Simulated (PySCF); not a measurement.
Gas-phase reaction: B(OCH₃)₃ + B₂O₃ + 3 HCOOH = 3 HBO₂ + 3 CH₃COOH

Computed with PySCF and rigid-rotor harmonic-oscillator thermochemistry at 1 bar. † marks an energy on the PBE0/def2-TZVP geometry and frequencies; other levels use their own. MP2 freezes the core. 6-31G* has spherical d functions here. All species are closed-shell singlets. B3LYP is the form with VWN-RPA correlation. MP2 isn't extrapolated to the basis-set limit; its ΔH°(298 K) is -59.2 kJ in def2-SVP and -78.2 kJ in def2-TZVPP. The harmonic model lacks anharmonicity and excited electronic states, which grow with temperature; levels with a mode under 35 cm⁻¹ are left out. Internal rotation in B(OCH₃)₃, HCOOH, CH₃COOH is treated as a harmonic vibration of one conformer, which makes the entropy rough. Soft modes under 120 cm⁻¹ make the harmonic entropy rough for B₂O₃.

| level | ΔE electronic, kJ | ΔH°(298 K), kJ | ΔS°(298 K), J/K | ΔG°(1400 K), kJ |
|---|---|---|---|---|
| B3LYP/6-31G* | 33 | 15 | 155 | -210 |
| B3LYP/def2-TZVP† | -43 | -59 | 164 | -296 |
| BLYP/def2-TZVP† | -53 | -69 | 164 | -305 |
| HF/def2-TZVP† | -23 | -39 | 164 | -276 |
| M06-2X/def2-TZVP† | -18 | -34 | 164 | -271 |
| MP2/def2-SVP† | -43 | -59 | 164 | -296 |
| PBE0/def2-TZVP | -47 | -63 | 164 | -299 |
| LDA/def2-TZVP† | -25 | -41 | 164 | -277 |
| ωB97M-V/def2-TZVP† | -42 | -58 | 164 | -295 |
ΔH° is lowest at BLYP/def2-TZVP† and highest at B3LYP/6-31G*. No reference value is set beside these.
